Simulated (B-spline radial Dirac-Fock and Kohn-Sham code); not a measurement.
Electron momentum distribution of Ds⁹⁹⁺: Compton profiles

System: Ds⁹⁹⁺ in the configuration [Ne] 3s1 (predicted ground configuration).

Input file task.json (cfg lists n, l and occupation; rrms is the nuclear radius in fm):

```json
{"items": [{
  "Z": 110,
  "q": 99,
  "cfg": [[1, 0, 2], [2, 0, 2], [2, 1, 6], [3, 0, 1]],
  "A": 282,
  "rrms": 6.0522,
  "do": ["scatter"],
  "s": [0.0, 0.05, 0.1, 0.15, 0.2, 0.25, 0.3, 0.35, 0.4, 0.45, 0.5, 0.6, 0.7, 0.8, 0.9, 1.0, 1.1, 1.2, 1.4, 1.6, 1.8, 2.0, 2.5, 3.0, 3.5, 4.0, 5.0, 6.0],
  "pz": [0, 0.1, 0.14, 0.21, 0.3, 0.44, 0.64, 0.93, 1.3, 1.9, 2.8, 4.1, 5.9, 8.6, 12.0, 18.0, 26.0, 38.0, 55.0, 79.0, 110.0],
  "hv_scatter": [1000, 2000, 8047.8, 10000, 17479.3, 30000, 50000, 500000]
}]}
```

Launch: `python xray_run.py task.json out`

Method: the impulse approximation on Dirac-Fock orbitals of the configuration average with a finite nucleus. Computed with an atomic code on a B-spline grid. pz is in atomic units of momentum; subshell profiles are per electron, for a selection of subshells; open shells are spread over both j values by their weights.

```csv
pz,J total,J 1s1/2,J 2s1/2,J 3s1/2
0,0.1564,0.00539,0.0196,0.0399
0.93,0.1560,0.00539,0.0195,0.0397
1.3,0.1557,0.00539,0.0195,0.0394
1.9,0.1550,0.00539,0.0195,0.0388
2.8,0.1534,0.00538,0.0193,0.0375
4.1,0.1502,0.00537,0.0190,0.0349
5.9,0.1443,0.00536,0.0185,0.0302
8.6,0.1337,0.00533,0.0173,0.0222
12,0.1201,0.00527,0.0155,0.0131
18,0.1005,0.00512,0.0117,0.00485
26,0.08023,0.00485,0.00688,0.00349
38,0.05185,0.00434,0.00245,0.00237
55,0.02564,0.00352,0.000619,0.000483
79,0.01138,0.00246,0.000446,0.000111
110,0.005311,0.00148,0.000368,0.000100
```

J(0) = 0.1564. The 2p3/2 subshell gives the largest part, 31 %.

Mean momentum ⟨p⟩ by subshell (a.u.): 1s1/2 167, 2s1/2 59.8, 2p1/2 75.9, 2p3/2 52.1, 3s1/2 30.6.
